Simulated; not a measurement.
Neutral thorium, 90 electrons, occupied as [Rn] 5f1 6d2 7s1 (not the ground configuration).

Method: scalar-relativistic Kohn-Sham, BLYP, spin-polarised, spherical densities, finite nucleus; open shells are filled with parallel spins first (spin-orbit coupling, left out, can overturn this in heavy ions); Fermi nuclear charge, rms radius 5.7848 fm; computed with a radial shooting solver on a logarithmic mesh with Libxc functionals.

Energy parts (hartree):
| part | energy |
|---|---|
| total | -26434.6452 |
| kinetic | 30779.1056 |
| electron-nucleus | -66648.1828 |
| Hartree | 9889.1636 |
| exchange-correlation | -454.7316 |

Orbitals (lengths in bohr, moments of r in powers of bohr; r(max) is where P^2 peaks; r(90%) holds 90 % of the orbital's charge):
| orbital | occ. | eigenvalue (hartree) | <r> | r(max) | r(90%) |
|---|---|---|---|---|---|
| 1s up | 1 | -4039.277 | 0.01410 | 0.008453 | 0.0261 |
| 1s down | 1 | -4039.277 | 0.01410 | 0.008453 | 0.0261 |
| 2s up | 1 | -748.9670 | 0.05923 | 0.04996 | 0.0924 |
| 2s down | 1 | -748.9661 | 0.05923 | 0.04996 | 0.0924 |
| 2p up | 3 | -627.2297 | 0.05486 | 0.04243 | 0.0897 |
| 2p down | 3 | -627.2289 | 0.05486 | 0.04243 | 0.0897 |
| 3s up | 1 | -187.5645 | 0.1528 | 0.1412 | 0.224 |
| 3s down | 1 | -187.5619 | 0.1528 | 0.1412 | 0.224 |
| 3p up | 3 | -153.5541 | 0.1565 | 0.1434 | 0.234 |
| 3p down | 3 | -153.5514 | 0.1565 | 0.1434 | 0.234 |
| 3d up | 5 | -122.9288 | 0.1422 | 0.1171 | 0.220 |
| 3d down | 5 | -122.9264 | 0.1422 | 0.1171 | 0.220 |
| 4s up | 1 | -46.99323 | 0.3318 | 0.3150 | 0.475 |
| 4s down | 1 | -46.99089 | 0.3318 | 0.3150 | 0.475 |
| 4p up | 3 | -35.86697 | 0.3565 | 0.3355 | 0.515 |
| 4p down | 3 | -35.86490 | 0.3565 | 0.3355 | 0.515 |
| 4d up | 5 | -24.29332 | 0.3707 | 0.3390 | 0.549 |
| 4d down | 5 | -24.29103 | 0.3707 | 0.3390 | 0.549 |
| 4f up | 7 | -11.90024 | 0.3703 | 0.2962 | 0.576 |
| 4f down | 7 | -11.89709 | 0.3703 | 0.2962 | 0.576 |
| 5s up | 1 | -10.19830 | 0.6979 | 0.6599 | 0.986 |
| 5s down | 1 | -10.18794 | 0.6976 | 0.6597 | 0.985 |
| 5p up | 3 | -6.80928 | 0.7858 | 0.7328 | 1.12 |
| 5p down | 3 | -6.79601 | 0.7854 | 0.7326 | 1.12 |
| 5d up | 5 | -3.15741 | 0.9328 | 0.8355 | 1.36 |
| 5d down | 5 | -3.14034 | 0.9318 | 0.8349 | 1.36 |
| 6s up | 1 | -1.55924 | 1.555 | 1.421 | 2.21 |
| 6s down | 1 | -1.53095 | 1.550 | 1.419 | 2.20 |
| 6p up | 3 | -0.76066 | 1.927 | 1.701 | 2.79 |
| 6p down | 3 | -0.72635 | 1.917 | 1.695 | 2.77 |
| 7s up | 1 | -0.14549 | 4.235 | 3.648 | 6.19 |
| 6d up | 2 | -0.07728 | 3.512 | 2.615 | 5.56 |
| 5f up | 1 | -0.01935 | 1.898 | 1.180 | 3.31 |

The highest occupied level is 5f up at -0.527 eV. The electron density at the nucleus is 5.73e+06 e/bohr^3 (large components only). Summed over all electrons, <r^2> = 105.9 bohr^2, which gives a Langevin (diamagnetic) susceptibility term of -83.8 x 10^-6 cm^3/mol. Spin moment in Bohr magnetons: 4. The spin density at the nucleus is 106.4 e/bohr^3 (1s 0.3, 2s -0.4, 3s -1.2, 4s 1.5, 5s -6.2, 6s -7.7, 7s 120.1).

Cost: the run behind this took 0.22 s on one thread (processor not recorded).
